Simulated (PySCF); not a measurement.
C₃H₈AlNO₂, singlet, at a GFN2-xTB geometry (such geometries of metal compounds can be far from the true shape); SA2-CASSCF(4,4)/STO-3G run with PySCF.

The PySCF input:
```python
from pyscf import gto, scf, mcscf
import numpy

mol = gto.Mole()
mol.atom = '''
    Al    0.940136    0.080727   -0.464549
    C     2.164920    1.452384    0.317028
    H     3.123331    1.499589   -0.201896
    H     2.395555    1.252879    1.363412
    H     1.744209    2.456729    0.269575
    O     1.214302   -1.516975   -0.092575
    H     1.542536   -2.373450    0.128130
    O     0.164946    0.443711   -1.890499
    H    -0.127610    0.751467   -2.732941
    C    -3.109461   -0.626673    1.147291
    C    -1.792538   -0.124056    0.915617
    N    -0.739954    0.287272    0.741289
    H    -3.068557   -1.712587    1.226498
    H    -3.752190   -0.349789    0.312228
    H    -3.510887   -0.209008    2.070080
'''
mol.basis = 'sto-3g'
mol.charge = 0
mol.spin = 0
mol.verbose = 4
mol.build()

mf = scf.RHF(mol)
mf.kernel()
mc = mcscf.CASSCF(mf, 4, 4)
mc.fix_spin_(ss=0.0)
mc = mc.state_average_([0.5, 0.5])
mc.kernel()
```

Output, abridged:

```
PySCF version 2.14.0

[INPUT] verbose = 4
[INPUT] num. atoms = 15
[INPUT] num. electrons = 62
[INPUT] charge = 0
[INPUT] spin (= nelec alpha-beta = 2S) = 0
[INPUT] symmetry False subgroup None
[INPUT] Mole.unit = angstrom
[INPUT] Symbol           X                Y                Z      unit          X                Y                Z       unit  Magmom
[...]
nuclear repulsion = 349.210989168062
number of shells = 31
number of NR pGTOs = 141
number of NR cGTOs = 47
basis = sto-3g
ecp = {}

******** <class 'pyscf.scf.hf.RHF'> ********
method = RHF
initial guess = minao
damping factor = 0
level_shift factor = 0
DIIS = <class 'pyscf.scf.diis.CDIIS'>
diis_start_cycle = 1
diis_space = 8
diis_damp = 0
SCF conv_tol = 1e-09
SCF conv_tol_grad = None
SCF max_cycles = 50
direct_scf = True
direct_scf_tol = 1e-13
Set gradient conv threshold to 3.16228e-05
Initial guess from minao.
init E= -558.11866238097
[...]
cycle= 1 E= -557.064489625813  delta_E= 1.05  |g|= 0.868  |ddm|= 4.69
[...]
cycle= 2 E= -557.256692589656  delta_E= -0.192  |g|= 0.555  |ddm|= 1.54
[...]
cycle= 3 E= -557.328825895987  delta_E= -0.0721  |g|= 0.126  |ddm|= 0.654
[...]
cycle= 4 E= -557.333750304449  delta_E= -0.00492  |g|= 0.0213  |ddm|= 0.149
[...]
cycle= 5 E= -557.333935454163  delta_E= -0.000185  |g|= 0.00386  |ddm|= 0.0456
[...]
cycle= 6 E= -557.333942226772  delta_E= -6.77e-06  |g|= 0.00116  |ddm|= 0.00891
[...]
cycle= 7 E= -557.333942886703  delta_E= -6.6e-07  |g|= 0.000288  |ddm|= 0.00265
[...]
cycle= 8 E= -557.333942967171  delta_E= -8.05e-08  |g|= 0.00015  |ddm|= 0.000651
[...]
cycle= 9 E= -557.333943004391  delta_E= -3.72e-08  |g|= 5.5e-05  |ddm|= 0.000587
[...]
cycle= 10 E= -557.333943009298  delta_E= -4.91e-09  |g|= 8.4e-06  |ddm|= 0.000274
[...]
cycle= 11 E= -557.333943009368  delta_E= -6.98e-11  |g|= 2.38e-06  |ddm|= 2.8e-05
[...]
Extra cycle  E= -557.333943009372  delta_E= -4.32e-12  |g|= 1.16e-06  |ddm|= 4.49e-06
converged SCF energy = -557.333943009372

******** <class 'pyscf.mcscf.addons.StateAverageCASSCF'> ********
CAS (2e+2e, 4o), ncore = 29, nvir = 14
max_cycle_macro = 50
max_cycle_micro = 4
conv_tol = 1e-07
conv_tol_grad = None
orbital rotation max_stepsize = 0.02
orbital rotation threshold for CI restart = 0.01
augmented hessian ah_max_cycle = 30
augmented hessian ah_conv_tol = 1e-12
augmented hessian ah_linear dependence = 1e-14
augmented hessian ah_level shift = 1e-08
augmented hessian ah_start_tol = 2.5
augmented hessian ah_start_cycle = 3
augmented hessian ah_grad_trust_region = 3
kf_trust_region = 3
kf_interval = 4
ci_response_space = 4
ci_grad_trust_region = 3
with_dep4 0
natorb = False
canonicalization = True
sorting_mo_energy = False
ao2mo_level = 2
internal_rotation = False
******** <class 'pyscf.mcscf.addons.StateAverageSpinPenaltyFCISolver'> ********
max. cycles = 50
conv_tol = 1e-08
davidson only = True
linear dependence = 1e-12
level shift = 0.001
max iter space = 12
nroots = 2
pspace_size = 400
spin = None
State-average over 2 states with weights [0.5, 0.5]
CASCI E = -557.166382215257  S^2 = 0.0000000
Set conv_tol_grad to 0.000316228
macro iter   1 ( 21 JK    4 micro), CASSCF E = -557.183425891234  dE = -1.70436760e-02  S^2 = 0.0000000
               |grad[o]|=0.177  |ddm|=0.0434  |maxRot[o]|=0.169
macro iter   2 ( 21 JK    4 micro), CASSCF E = -557.188087433626  dE = -4.66154239e-03  S^2 = 0.0000000
               |grad[o]|=0.0444  |ddm|=0.0187  |maxRot[o]|=0.226
macro iter   3 ( 21 JK    4 micro), CASSCF E = -557.192627758715  dE = -4.54032509e-03  S^2 = 0.0000000
               |grad[o]|=0.0383  |ddm|=0.0277  |maxRot[o]|= 0.24
macro iter   4 ( 21 JK    4 micro), CASSCF E = -557.195005458909  dE = -2.37770019e-03  S^2 = 0.0000000
               |grad[o]|=0.0273  |ddm|=0.0609  |maxRot[o]|=0.195
macro iter   5 ( 21 JK    4 micro), CASSCF E = -557.198131623427  dE = -3.12616452e-03  S^2 = 0.0000000
               |grad[o]|=0.0164  |ddm|=0.0177  |maxRot[o]|= 0.16
macro iter   6 ( 21 JK    4 micro), CASSCF E = -557.201225537904  dE = -3.09391448e-03  S^2 = 0.0000000
               |grad[o]|=0.0132  |ddm|=0.00536  |maxRot[o]|=0.134
macro iter   7 ( 21 JK    4 micro), CASSCF E = -557.204579798926  dE = -3.35426102e-03  S^2 = 0.0000000
               |grad[o]|=0.0114  |ddm|=0.0113  |maxRot[o]|=0.167
macro iter   8 ( 17 JK    4 micro), CASSCF E = -557.208661145617  dE = -4.08134669e-03  S^2 = 0.0000000
               |grad[o]|=0.00997  |ddm|=0.0167  |maxRot[o]|=0.176
macro iter   9 ( 21 JK    4 micro), CASSCF E = -557.213335490271  dE = -4.67434465e-03  S^2 = 0.0000000
               |grad[o]|=0.00877  |ddm|=0.0545  |maxRot[o]|=0.238
macro iter  10 ( 21 JK    4 micro), CASSCF E = -557.218292079887  dE = -4.95658962e-03  S^2 = 0.0000000
               |grad[o]|=0.0117  |ddm|=0.00757  |maxRot[o]|= 0.18
macro iter  11 ( 19 JK    4 micro), CASSCF E = -557.218363021964  dE = -7.09420767e-05  S^2 = 0.0000000
               |grad[o]|=0.00837  |ddm|=0.00876  |maxRot[o]|=0.0537
macro iter  12 ( 20 JK    4 micro), CASSCF E = -557.218910577981  dE = -5.47556018e-04  S^2 = 0.0000000
               |grad[o]|=0.00747  |ddm|=0.00746  |maxRot[o]|=0.0493
macro iter  13 ( 19 JK    4 micro), CASSCF E = -557.219166906454  dE = -2.56328472e-04  S^2 = 0.0000000
               |grad[o]|=0.0052  |ddm|=0.00773  |maxRot[o]|=0.0399
macro iter  14 ( 20 JK    4 micro), CASSCF E = -557.219253359704  dE = -8.64532504e-05  S^2 = 0.0000000
               |grad[o]|=0.00384  |ddm|=0.0084  |maxRot[o]|= 0.02
macro iter  15 ( 17 JK    4 micro), CASSCF E = -557.219359258270  dE = -1.05898566e-04  S^2 = 0.0000000
               |grad[o]|=0.00221  |ddm|=0.0092  |maxRot[o]|=0.0698
macro iter  16 (  6 JK    2 micro), CASSCF E = -557.219393458758  dE = -3.42004879e-05  S^2 = 0.0000000
               |grad[o]|=0.000787  |ddm|=0.00419  |maxRot[o]|=0.0499
macro iter  17 ( 14 JK    4 micro), CASSCF E = -557.219415592623  dE = -2.21338651e-05  S^2 = 0.0000000
               |grad[o]|=0.00087  |ddm|=0.00232  |maxRot[o]|=0.0521
macro iter  18 ( 12 JK    4 micro), CASSCF E = -557.219413346887  dE =  2.24573660e-06  S^2 = 0.0000000
               |grad[o]|=0.000459  |ddm|=0.00201  |maxRot[o]|=0.00519
macro iter  19 ( 21 JK    4 micro), CASSCF E = -557.219414113540  dE = -7.66653443e-07  S^2 = 0.0000000
               |grad[o]|=0.00058  |ddm|=0.00101  |maxRot[o]|=0.000698
macro iter  20 (  7 JK    2 micro), CASSCF E = -557.219415549551  dE = -1.43601108e-06  S^2 = 0.0000000
               |grad[o]|=0.000407  |ddm|=0.00032  |maxRot[o]|=0.0053
macro iter  21 (  4 JK    1 micro), CASSCF E = -557.219420226017  dE = -4.67646555e-06  S^2 = 0.0000000
               |grad[o]|=0.000389  |ddm|=0.00113  |maxRot[o]|=0.0242
macro iter  22 (  6 JK    2 micro), CASSCF E = -557.219420998756  dE = -7.72739327e-07  S^2 = 0.0000000
               |grad[o]|=0.000214  |ddm|=0.000799  |maxRot[o]|=0.0104
macro iter  23 (  7 JK    1 micro), CASSCF E = -557.219421065238  dE = -6.64814479e-08  S^2 = 0.0000000
               |grad[o]|=6.46e-05  |ddm|=0.000138  |maxRot[o]|=0.00214
1-step CASSCF converged in  23 macro (378 JK  80 micro) steps
CASSCF canonicalization
Density matrix diagonal elements [1.9616987  1.51298754 0.49856746 0.0267463 ]
CASSCF energy = -557.219421065238
CASCI E = -557.219421065238  E(CI) = -5.27609415064512  S^2 = 0.0000000
CASCI state-averaged energy = -557.219421065238
CASCI energy for each state
  State 0 weight 0.5  E = -557.332003731253 S^2 = 0.0000000
  State 1 weight 0.5  E = -557.106838399223 S^2 = 0.0000000
```
